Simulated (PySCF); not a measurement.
BH, SMILES [BH] (connectivity only; charge and spin as stated), neutral, multiplicity 1. Heavy atoms are numbered as in [BH:1]. Hydrogens are named by the atom that carries them.

Coordinates come from a PBE0-D3(BJ)/def2-TZVPD optimisation.

These are ωB97X/def2-TZVPD (PySCF) values and carry that method's errors.

Mulliken values depend strongly on the basis, most of all with diffuse functions as here. ESP charges are fitted to the potential on shells at 1.4 to 2.0 van der Waals radii. Atomic charges (e), one atom of each kind:

```
atom     meta-Löwdin  ESP fit  Mulliken    IAO
-------  -----------  -------  --------  -----
B1 (BH)         0.01    -0.18     -0.06   0.02
H on B1        -0.01     0.18      0.06  -0.02
```
